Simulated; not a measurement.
Members of the series CXY, Y = silyl; each row names its spin state. Gas-phase values, no solvent. One relaxed conformer stands for each flexible species; it need not be the lowest. Strings in code marks are SMILES.

Quantity: adiabatic spin-state energy, in eV. The DFT solution of `N#C[C][SiH3]` and `[C-]#[N+][C][SiH3]` is unstable or spin-contaminated; the geometry comes from it.

Level 1: B3LYP/cc-pVTZ // PBE0-D3(BJ)/def2-TZVP
Level 2: HSE06/cc-pVTZ // PBE0-D3(BJ)/def2-TZVP
Level 3: LDA/cc-pVTZ // PBE0-D3(BJ)/def2-TZVP
Level 4: PBE/cc-pVTZ // PBE0-D3(BJ)/def2-TZVP

```json
[
 {"species": "`[SiH3][C]S`: multiplicity 3 minus multiplicity 1", "level 1": "…", "level 2": "0.318", "level 3": "0.59", "level 4": "0.46"},
 {"species": "`N#C[C][SiH3]`: multiplicity 3 minus multiplicity 1", "level 1": "-0.96", "level 2": "-1.10", "level 3": "-0.83", "level 4": "…"},
 {"species": "`[C-]#[N+][C][SiH3]`: multiplicity 3 minus multiplicity 1", "level 1": "-0.57", "level 2": "-0.72", "level 3": "…", "level 4": "-0.61"}
]
```

Problem. Some entries are withheld; supply them.

Solution. 
- `[SiH3][C]S`: multiplicity 3 minus multiplicity 1, level 1: 0.421
- `N#C[C][SiH3]`: multiplicity 3 minus multiplicity 1, level 4: -0.92
- `[C-]#[N+][C][SiH3]`: multiplicity 3 minus multiplicity 1, level 3: -0.54
